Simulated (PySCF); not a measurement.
Trends in electronic spectra. Theory: PySCF, TDDFT wB97X-D/def2-SVPD, vertical, gas phase, core orbitals frozen in the response. Geometries: PBE0-D3(BJ)/def2-SVP; one conformer of each isolated species. Triplets are in the Tamm–Dancoff approximation.

Question: Rank by computed lowest singlet excitation energy, lowest first.
A. `FC(F)[C@@]12CCC[C@@H]1C2`
B. `C[N+]#[C-]->[Cu][N]([SiH3])[SiH3]`
C. `FC(F)[C@@]12CC[C@@H]1C2`
D. `F[C@@H]1CC[C@@H](Cl)[C@H]2[C@@H]1C2`
E. `C=CC(=C)/C=N\C`
F. `CC=C=CC(C)(F)F`

Answer: B (4.27 eV), E (4.61 eV), F (5.74 eV), D (7.29 eV), C (8.03 eV), A (8.23 eV).

```
                              SMILES  S1 (eV)  α (au)  gap (eV)  first f ≥ 0.01 (nm)  f (S1)  T1 (eV)    S1 mainly
   C[N+]#[C-]->[Cu][N]([SiH3])[SiH3]     4.27   121.0      8.23                  270   0.000     4.12    H→L (85%)
                      C=CC(=C)/C=N\C     4.61    84.7      9.24                  221   0.003     3.23  H-1→L (46%)
                      CC=C=CC(C)(F)F     5.74    78.0     11.05                  164   0.000        –    H→L (87%)
F[C@@H]1CC[C@@H](Cl)[C@@H]2C[C@@H]21     7.29    89.7     12.18                  154   0.002        –  H-1→L (32%)
             FC(F)[C@@]12CC[C@@H]1C2     8.03    67.1     12.12                  149   0.008        –    H→L (81%)
            FC(F)[C@@]12CCC[C@@H]1C2     8.23    77.7     12.26                  151   0.014     8.14    H→L (85%)
```

H and L stand for HOMO and LUMO; a dash means that no computed state gives the value.

- `C[N+]#[C-]->[Cu][N]([SiH3])[SiH3]`: for S1 the Löwdin share of copper is 11% in HOMO and 25% in LUMO.
- `C=CC(=C)/C=N\C`: Löwdin shares by element: HOMO carbon 75% or more (atoms not listed hold the other 25%); LUMO carbon 73% or more (atoms not listed hold the other 27%).
- `CC=C=CC(C)(F)F`: Löwdin shares by element: HOMO carbon 80% or more (atoms not listed hold the other 20%); LUMO carbon 70% or more (atoms not listed hold the other 30%).
- `F[C@@H]1CC[C@@H](Cl)[C@@H]2C[C@@H]21`: Löwdin shares by element: HOMO carbon 37% or more, chlorine 33% (atoms not listed hold the other 30%); LUMO chlorine 34%, carbon 21% or more, hydrogen 6% or more (atoms not listed hold the other 38%).
- `FC(F)[C@@]12CC[C@@H]1C2`: Löwdin shares by element: HOMO carbon 72% or more (atoms not listed hold the other 28%); LUMO carbon 34% or more, hydrogen 11% or more (atoms not listed hold the other 55%).
- `FC(F)[C@@]12CCC[C@@H]1C2`: Löwdin shares by element: HOMO carbon 66% or more (atoms not listed hold the other 34%); LUMO carbon 28% or more, hydrogen 8% or more (atoms not listed hold the other 64%).

Run times: 6 timed runs behind this (TDDFT wB97X-D/def2-SVPD; inputs of 16 to 19 atoms) took 50 s to 8.5 min of wall time each (median 3.7 min), on one thread of AMD EPYC (where recorded). Some hosts were shared with other jobs, which can slow a run.
